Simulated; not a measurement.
As4+, 29 electrons, occupied as [Ar] 3d10 4s1 (the NIST ground configuration). Method: Dirac Kohn-Sham, PW91, spin-unpolarised, spherical densities, finite nucleus; Fermi nuclear charge, rms radius 4.0968 fm; computed with a radial shooting solver on a logarithmic mesh with Libxc functionals.

Spin-orbit splittings of the eigenvalues, e(l+1/2) - e(l-1/2), with zeta = 2 splitting/(2l+1) and mean radii in bohr:

shell,occ.,splitting (eV),zeta (eV),<r> j=l-1/2,<r> j=l+1/2
2p,6,36.60,24.40,0.1746,0.1783
3p,6,5.043,3.362,0.6087,0.6192
3d,10,0.7414,0.2966,0.6641,0.6684

The calculation behind this took 0.12 s of wall time on one thread (processor not recorded).
